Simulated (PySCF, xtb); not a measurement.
Ge(H)2(Et)(OH) (C₂H₈GeO), SMILES C[CH2][GeH2][OH].

xtb with GFN2-xTB at its own geometry gives an orbital gap of 8.28 eV and a dipole moment of 2.30 D.

Geometry optimised at PBE-D3(BJ)/def2-SVP. This is a generated structure with no PubChem entry under its InChIKey; it may be hypothetical. Other conformers were not sampled.

What does PySCF with PBE0/def2-TZVP give? (The exact figures need the calculation; the answer reports its results.)

gap 8.16 eV (levels -7.84 and 0.32 eV), dipole 1.94 D.
